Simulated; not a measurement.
Results of a calculation; reference values are marked as such.
Species: Sg4+. Configuration: [Rn] 5f14 6d2.

Level of theory: scalar-relativistic Kohn-Sham, SOGGA, spin-polarised, spherical densities, point nucleus; open shells are filled with parallel spins first (spin-orbit coupling, left out, can overturn this in heavy ions) (a radial shooting solver on a logarithmic mesh with Libxc functionals).

Energy parts (hartree):
part                        energy
total                  -40521.0383
kinetic                 51884.9148
electron-nucleus      -106324.2260
Hartree                 14522.4202
exchange-correlation     -604.1473

Orbitals (lengths in bohr, moments of r in powers of bohr):
| orbital | occ. | eigenvalue (hartree) | <r> |
|---|---|---|---|
| 1s up | 1 | -6119.614 | 0.01081 |
| 1s down | 1 | -6119.615 | 0.01081 |
| 2s up | 1 | -1214.284 | 0.04541 |
| 2s down | 1 | -1214.282 | 0.04541 |
| 2p up | 3 | -942.0923 | 0.04466 |
| 2p down | 3 | -942.0904 | 0.04466 |
| 3s up | 1 | -321.0751 | 0.1180 |
| 3s down | 1 | -321.0745 | 0.1180 |
| 3p up | 3 | -247.9299 | 0.1263 |
| 3p down | 3 | -247.9292 | 0.1263 |
| 3d up | 5 | -199.1531 | 0.1160 |
| 3d down | 5 | -199.1519 | 0.1160 |
| 4s up | 1 | -89.65485 | 0.2524 |
| 4s down | 1 | -89.65328 | 0.2524 |
| 4p up | 3 | -65.97686 | 0.2797 |
| 4p down | 3 | -65.97541 | 0.2797 |
| 4d up | 5 | -47.39273 | 0.2887 |
| 4d down | 5 | -47.39100 | 0.2887 |
| 4f up | 7 | -29.34229 | 0.2763 |
| 4f down | 7 | -29.34069 | 0.2763 |
| 5s up | 1 | -22.89272 | 0.5045 |
| 5s down | 1 | -22.88902 | 0.5045 |
| 5p up | 3 | -15.16345 | 0.5794 |
| 5p down | 3 | -15.16031 | 0.5794 |
| 5d up | 5 | -8.59717 | 0.6618 |
| 5d down | 5 | -8.59394 | 0.6616 |
| 5f up | 7 | -2.59129 | 0.8597 |
| 5f down | 7 | -2.58040 | 0.8550 |
| 6s up | 1 | -4.86051 | 1.076 |
| 6s down | 1 | -4.83900 | 1.071 |
| 6p up | 3 | -2.97234 | 1.348 |
| 6p down | 3 | -2.92856 | 1.339 |
| 6d up | 2 | -1.50149 | 1.877 |
| 6d down | 0 | -1.43644 | 1.874 |

The highest occupied level is 6d up at -40.858 eV. The density falls to 0.001 e/bohr^3 at r = 3.35 bohr. Spin moment in Bohr magnetons: 2.

Run on one thread of a shared host, so times are rough (Intel(R) Xeon(R) Platinum 8559C): 0.39 s of CPU time, 0.4 s wall, 15 iterations on 2516 mesh points.
